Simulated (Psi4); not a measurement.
Intended: trisilane (H$_{8}$Si$_{3}$), singlet, geometry from GFN2-xTB, M06/def2-SV(P) (Psi4).

The Psi4 input:
```
memory 2 GB

molecule {
0 1
Si
Si 1 2.314588
Si 2 2.314588 1 116.046041
H  1 1.464729 2 114.431025 3 179.076003
H  1 1.465770 4 106.217494 2 -123.549412
H  1 1.465815 4 106.216921 5 -112.946662
H  2 1.473758 3 109.284552 1 124.113240
H  2 1.473758 7 102.791760 3 -116.014097
H  3 1.465815 2 111.534696 8 -65.625563
H  3 1.465770 9 106.347838 2 121.845341
H  3 1.464729 10 106.217495 9 -112.856144
}

set basis def2-sv(p)

energy('m006')
print_variables()
```

What the program printed (banner, timings and long lists left out):

```
Traceback (most recent call last):
  File "psi4", line 375, in <module>
  File "<string>", line 31, in <module>
  File "site-packages/psi4/driver/driver.py", line 461, in energy
  File "site-packages/psi4/driver/task_planner.py", line 255, in task_planner
  File "site-packages/psi4/driver/driver_util.py", line 222, in negotiate_derivative_type
  File "site-packages/psi4/driver/driver_util.py", line 358, in highest_analytic_derivative_available

psi4.driver.p4util.exceptions.MissingMethodError: Method=m006 is not available for any derivative level. Did you mean? mp6 mp16 mp26 mp36 mp46 mp56 mp66 mp76 mp86 mp96 m06l ms0 m05 m06

Printing out the relevant lines from the Psithon --> Python processed input file:
    H  3 1.465770 9 106.347838 2 121.845341
    H  3 1.464729 10 106.217495 9 -112.856144
    """)
    core.IO.set_default_namespace("")
    core.set_global_option("BASIS", "def2-sv(p)")
--> energy('m006')
    print_variables()

!----------------------------------------------------------------------------------!
!                                                                                  !
!  Method=m006 is not available for any derivative level. Did you mean? mp6 mp16   !
!     mp26 mp36 mp46 mp56 mp66 mp76 mp86 mp96 m06l ms0 m05 m06                     !
!                                                                                  !
!----------------------------------------------------------------------------------!
```

Question: What went wrong, and how is it mended?

Answer: The functional is misspelt as m006. The program stops before any SCF cycle: `psi4.driver.p4util.exceptions.MissingMethodError: Method=m006 is not available for any derivative level. Did you mean? mp6 mp16 mp26 mp36 mp46 mp56 mp66 mp76 mp86 mp96 m06l ms0 m05 m06`. Mend: type m06.
```diff
-energy('m006')
+energy('m06')
 print_variables()
```
The mended run converges to -872.93517 Eh.
